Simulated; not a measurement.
```yaml
crystal:
  periodic: [false, false, false]
  atoms:
    - {symbol: C, position_ang: [-1.893567, -3.012129, 0.132713]}
    - {symbol: C, position_ang: [-0.542512, -2.804203, 0.298834]}
    - {symbol: C, position_ang: [-0.149815, -1.428071, 0.170299]}
    - {symbol: C, position_ang: [-1.288838, -0.586712, -0.106270]}
    - {symbol: S, position_ang: [-2.782606, -1.531248, -0.193879]}
    - {symbol: C, position_ang: [-1.160372, 0.828597, -0.277897]}
    - {symbol: C, position_ang: [-2.145464, 1.834089, -0.554513]}
    - {symbol: C, position_ang: [-1.619762, 3.122162, -0.651367]}
    - {symbol: S, position_ang: [0.109545, 3.114608, -0.403030]}
    - {symbol: C, position_ang: [0.145416, 1.381721, -0.164773]}
    - {symbol: C, position_ang: [1.312579, 0.593110, 0.108710]}
    - {symbol: C, position_ang: [2.674178, 0.977633, 0.252658]}
    - {symbol: C, position_ang: [3.535850, -0.082451, 0.518364]}
    - {symbol: S, position_ang: [2.669120, -1.627933, 0.602001]}
    - {symbol: C, position_ang: [1.119294, -0.828250, 0.271960]}
    - {symbol: H, position_ang: [-2.435458, -3.965488, 0.182976]}
    - {symbol: H, position_ang: [0.168464, -3.617128, 0.510147]}
    - {symbol: H, position_ang: [-3.215014, 1.609082, -0.677923]}
    - {symbol: H, position_ang: [-2.140309, 4.065354, -0.852380]}
    - {symbol: H, position_ang: [3.018257, 2.019172, 0.162212]}
    - {symbol: H, position_ang: [4.621025, -0.061936, 0.671158]}
basis:
  gaussian: {orbitals: def2-TZVP, initial_orbitals: start.molden}
total_charge: -1
magnetization: {spin_polarized: true, initial_magnetization: 1}
hamiltonian: {xc: pbe0, dispersion: d4}
scf: {omitted_lower_state_checks: [starts]}
output: {orbitals: {seedname: orbitals}}
```

The file start.molden holds the orbitals of an earlier run on this structure, at another level or in another basis.

```sh
$ dft run in.yaml --threads 4 --pin off --events-out ev --progress --plain --max-ram 6963MiB
```

Question: Does this run fit into the memory that it is given?

Answer: No. It has 519 basis functions, and the program plans for 9 GiB where 7 GiB are given.

The PBE0-D4/def2-TZVP single point behind this (21 atoms in its input) lasted 17 s of wall time on 4 threads of Arm Neoverse V1. The host was shared, and the program was a development build.
